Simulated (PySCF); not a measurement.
Static response to an electric field

Species: C₅H₇FO₂S.
Geometry (GFN2-xTB, Å), atoms numbered from 1 in this order:
```
atom  x, y, z in Å
O1    -2.6149   -1.5924    0.1334
S2    -1.5957   -0.7183    0.6406
O3    -1.5543   -0.4920    2.0546
C4    -1.5675    0.8796   -0.2590
C5    -0.1124    1.1339   -0.3346
C6     0.7033    0.0941   -0.1774
C7     2.1999    0.1871   -0.1546
F8     2.6282    1.4657   -0.3874
C9     0.0704   -1.2304    0.0506
H10   -2.1126    1.6462    0.2826
H11   -2.0334    0.6887   -1.2225
H12    0.2582    2.1380   -0.4645
H13    2.6472   -0.4443   -0.9326
H14    2.5934   -0.1095    0.8258
H15   -0.0963   -1.8003   -0.8600
H16    0.5790   -1.8371    0.7937
```

Level: PBE0/def2-SVPD (PySCF), static field, nuclei fixed, core orbitals frozen in the response. The polarisability tensor in these axes (au):

```
x   94.66  0.15 -2.84
y    0.15 82.27 -4.08
z   -2.84 -4.08 68.75
```

**Question.** Diagonalise the tensor; give its mean and Δα, where Δα² is half the sum of the squared differences of the eigenvalues.

**Answer.** Principal values 67.35, 83.33 and 94.99 au; mean 81.89 au = 12.13 Å³ = 13.50 × 10⁻⁴⁰ C²·m²/J; Δα = 24.04 au (29 % of the mean).

**Question.** What is the dipole moment, and where does it point?

**Answer.** (2.78, 0.70, -2.54) D, 3.83 D in size, pointing from the negative to the positive side. Measured along this direction, the outermost atoms are O3 at the negative end and H13 and F8 at the positive end.

**Question.** Along which axes do the principal values lie, and how far do the nuclei extend along each?

**Answer.** Largest value along (0.99, 0.05, -0.11), where the nuclei span 5.41 Å; middle along (-0.08, 0.96, -0.25), 4.18 Å; least along (0.10, 0.26, 0.96), 3.00 Å. The response follows the extents in order.

**Question.** Molar refractivity from α?

**Answer.** Lorentz–Lorenz: R = (4π/3)N_A α = 2.5225 cm³/(mol·Å³) × 12.13 Å³ = 30.6 cm³/mol, in the limit of long wavelengths.

**Question.** Form Σ f/ω² (atomic units) for the 6 lowest TDDFT singlets, given as eV and f, and set it beside the mean polarisability, which is this sum over all singlets: 6.54, 0.0382; 6.79, 0.1550; 7.02, 0.0001; 7.11, 0.0018; 7.50, 0.0064; 7.67, 0.0011.

**Answer.** They add up to 3.27 au, 4.0 % of the 81.89 au; the largest single term is 2.49 au, from the state at 6.79 eV. Terms in order: 0.66, 2.49, 0.00, 0.03, 0.08, 0.01 au. Higher excitations give the rest. The strengths listed sum to 0.203.

One conformer (not necessarily the lowest) at the GFN2-xTB geometry, without solvent, vibrations or thermal averaging.

The run behind these numbers computed excited states as well. The run took 1.8 min on Arm Neoverse N1, one thread, on a shared host, and the process peaked at 1.0 GiB of memory.
